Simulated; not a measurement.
Problem. Valence configurations of Pu (all share [Rn]). Method: Dirac Kohn-Sham, LDA (Slater exchange, Perdew-Wang correlation), spin-unpolarised, spherical densities, finite nucleus; open shells are shared between the two j in proportion to 2j + 1; Fermi nuclear charge, rms radius 5.8948 fm; computed with a radial shooting solver on a logarithmic mesh with Libxc functionals. Order these by energy: 5f5 7s2 7p1; 5f5 6d2 7p1; 5f6 6d1 7s1; 5f6 7s2; 5f6 6d1 7p1; 5f5 6d1 7s2; 5f4 6d2 7s2; 5f6 7s1 7p1.

Solution. From the lowest, in eV above it: 5f6 7s2 0.000; 5f5 6d1 7s2 1.627; 5f6 6d1 7s1 2.551; 5f6 7s1 7p1 3.053; 5f5 7s2 7p1 3.152; 5f6 6d1 7p1 5.448; 5f4 6d2 7s2 5.677; 5f5 6d2 7p1 7.053. NIST lists [Rn] 5f6 7s2 as the ground configuration; this level of theory agrees among the configurations tried. The energies are those of spherical spin-averaged densities, not of single terms. No valid solution was reached for [Rn] 5f7 7s1; [Rn] 5f7 6d1.

Time and hardware: 10 timed runs behind this (2 unconverged or failed) lasted 0.2 to 2 s of wall time each (median 0.21 s), on one thread (processor not recorded).
